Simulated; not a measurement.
Program: an electronic-structure code. Geometries: PBE0-D4/def2-TZVP. ΔE: electronic, gas phase. CCSD(T)/CBS is the MP2 limit (def2-TZVPP, def2-QZVPP) plus CCSD(T) − MP2 in def2-TZVPP, frozen cores. This one scheme is used for every species. Functionals use def2-TZVPP. HSE06 is defined as in plane-wave codes. Scalar relativity is left out up to krypton. Each species was taken in one conformer, which may not be the lowest.

Reaction (ligand exchange at the Si–O bond): `[SiH3][O][Zn][O][SiH3]` + HCl → `[SiH3]Cl` + `[OH][Zn][O][SiH3]`

CCSD(T)/CBS gives +14.2 kJ/mol.

Task: Another level gave +11.9 kJ/mol. Which?
A. CCSD/def2-TZVPP
B. PBE/def2-TZVPP
C. HSE06-D4/def2-TZVPP
D. ωB97X-V/def2-TZVPP

Result: D. ωB97X-V 11.9, PBE -1.8, HSE06-D4 5.8, CCSD/def2-TZVPP 20.4 kJ/mol.

Largest T1 diagnostic among the species: 0.016.

In def2-TZVPP, CCSD(T) changes the Hartree–Fock value by −7.4 kJ/mol (the triples alone add −1.7 kJ/mol) and MP2 by −10.9 kJ/mol. Leaving LDA and LC-ωPBE aside and taking each functional with its dispersion term where it has one, the values, not all of them listed here, spread over 20.1 kJ/mol, from PBE-D4 to BHLYP-D4. LDA lies +5.8 kJ/mol from PBE without D4. From PBE to PBE0 (25 % exact exchange), in def2-TZVPP and without D4, ΔE moves by +6.1 kJ/mol.

Wall-clock times of runs on species here (2 to 11 atoms): HSE06-D4/def2-TZVPP single point, 1.3 s on 2 threads; PBE0-D4/def2-TZVP vibrational analysis (4 runs), 1.5 s to 2.7 min each on 2 to 4 threads, plus one NVIDIA H100 GPU for one of the runs. They ran on AMD EPYC 7R13 or Arm Neoverse V2 (where recorded). Some hosts and some GPUs were shared, and the program was a development build.
